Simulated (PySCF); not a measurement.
Species: C₆H₁₃FNP.
Cartesian coordinates in Å at the GFN2-xTB level; atoms count from 1:
```
atom  x, y, z in Å
C1    -2.5066   -1.1270   -0.2092
C2    -1.9778    0.2532   -0.5726
C3    -2.6533    1.3351    0.2786
C4    -0.4903    0.3303   -0.3962
F5     0.0334    1.4876   -0.9030
P6     0.4402   -0.8975    0.2930
N7     2.0635   -0.4940    0.1032
C8     2.6260    0.4391   -0.8425
C9     2.9904   -0.9536    1.1139
H10   -3.5820   -1.1696   -0.3656
H11   -2.2985   -1.3442    0.8367
H12   -2.0339   -1.8940   -0.8195
H13   -2.2039    0.4640   -1.6268
H14   -2.2657    2.3182    0.0218
H15   -2.4610    1.1501    1.3333
H16   -3.7279    1.3314    0.1116
H17    1.9951    0.4995   -1.7257
H18    2.7343    1.4421   -0.4182
H19    3.6126    0.0818   -1.1468
H20    3.8580   -1.4231    0.6423
H21    2.4947   -1.6846    1.7516
H22    3.3421   -0.1253    1.7375
```

Hirshfeld charges (e) from the PBE0/pcSseg-1 density (PySCF), one withheld:

```tsv
atom	bonded to	charge
C1	C2 H10 H11 H12	-0.1223
C2	C1 C3 C4 H13	-0.0341
C3	C2 H14 H15 H16	-0.1217
C4	C2 F5 P6	?
F5	C4	-0.0738
P6	C4 N7	+0.1113
N7	P6 C8 C9	-0.1150
C8	N7 H17 H18 H19	-0.0754
C9	N7 H20 H21 H22	-0.0695
H10	C1	+0.0444
H11	C1	+0.0333
H12	C1	+0.0329
H13	C2	+0.0384
H14	C3	+0.0367
H15	C3	+0.0356
H16	C3	+0.0411
H17	C8	+0.0367
H18	C8	+0.0344
H19	C8	+0.0418
H20	C9	+0.0410
H21	C9	+0.0429
H22	C9	+0.0381
```

**Question.** What is the charge on C4?

**Answer.** The charges add up to the total charge, 0. The others sum to -0.0032, which leaves +0.0032 e for C4 (carbon bonded to C, F and P); the computed value is +0.0034, the difference coming from rounding and the integration grid.

**Question.** Add each hydrogen's charge to the atom that carries it.

**Answer.** C1 -0.0117, C2 +0.0043, C3 -0.0083, C8 +0.0375, C9 +0.0525. Atoms without hydrogen keep their charges.

**Question.** Across which bond do the charges differ most?

**Answer.** P6–N7: +0.1113 on P6 against -0.1150 on N7, a difference of 0.2263 e. The lower charge is on the more electronegative element of the two (Pauling values: N 3.04, P 2.19).

**Question.** Take the bonds between elements whose Pauling electronegativities differ by more than 0.25. In how many does the more electronegative atom carry the lower charge?

**Answer.** In 18 of 18.

**Question.** How much positive and how much negative charge does this set hold in all?

**Answer.** +0.6120 e on 15 atoms and -0.6118 e on 7.

The Hirshfeld scheme weights the molecular density at each point by an atom's share of the summed free-atom densities. The structure is a single GFN2-xTB conformer in the gas phase; no vibrational or solvent corrections.

The run behind these numbers computed NMR shieldings as well. Time: 43 s wall; peak memory 1.1 GiB. Hardware: one thread of an Arm Neoverse V2, shared host with 32 logical CPUs at a one-minute load of 17.
